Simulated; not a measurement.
Reactions of C$_{2}$H$_{6}$ClFGe, SMILES `C[CH2][GeH]([F])[Cl]`.

Computed with an electronic-structure code on PBE0-D4/def2-TZVP structures; ΔE is electronic, products minus reactants. CBS: MP2 limit from def2 TZ/QZ plus the TZ coupled-cluster correction, frozen cores. This one scheme is used for every species. Functionals use def2-TZVPP. For Br, Ge outer-core shells are correlated without core-valence functions, which leaves a few kJ/mol of doubt a bond. Scalar relativity is left out up to krypton. Each species was taken in one conformer, which may not be the lowest.

```tsv
reaction	CCSD/CBS(def2) (kJ/mol)	r2SCAN-D4 (kJ/mol)	ωB97M-V (kJ/mol)	CCSD(T)/CBS(def2) (kJ/mol)
`C[CH2][GeH]([F])[Cl]` → `C[CH2][Ge][F]` + HCl	191	206	188	192
`C[CH2][GeH]([F])[Cl]` → `C[CH2][Ge][Cl]` + H–F	173	193	177	173
`C[CH2][GeH]([F])[Cl]` + `CCN` → diethylamine + `[F][GeH2][Cl]`	68	64	64	68
`C[CH2][GeH]([F])[Cl]` → `[F][GeH2][Cl]` + ethylene	149	156	151	151
`C[CH2][GeH]([F])[Cl]` + SiH₄ → `C[CH2][GeH]([SiH3])[Cl]` + H–F	51	58	59	48
`C[CH2][GeH]([F])[Cl]` + H–F → `[F][GeH]([F])[Cl]` + ethane	-60	-74	-69	-57
`C[CH2][GeH]([F])[Cl]` + H₂ → `[CH3][GeH]([F])[Cl]` + CH₄	-79	-79	-78	-75
`C[CH2][GeH]([F])[Cl]` + `[SiH3]N[SiH3]` → `[F][GeH]([Cl])[N]([SiH3])[SiH3]` + ethane	-35	-37	-35	-37
`C[CH2][GeH]([F])[Cl]` → `CCCl` + `[F][GeH]`	248	260	240	251
`C[CH2][GeH]([F])[Cl]` + HBr → `[F][GeH]([Cl])[Br]` + ethane	-75	-84	-79	-74
```

Largest T1 diagnostic: 0.014, for `[F][GeH]`.

Wall times of runs on species here (2 to 16 atoms): PBE0-D4/def2-TZVPP single point (22 runs), 0.05 to 29 s each on 2 to 4 threads, plus one NVIDIA H100 GPU for one of the runs; PBE0-D4/def2-TZVP vibrational analysis (20 runs), 0.15 s to 5.3 min each on 2 to 4 threads, plus one NVIDIA H100 GPU for one of the runs. They ran on various AMD EPYC and Arm Neoverse processors (where recorded). Some hosts and some GPUs were shared with other jobs. The program was a development build.
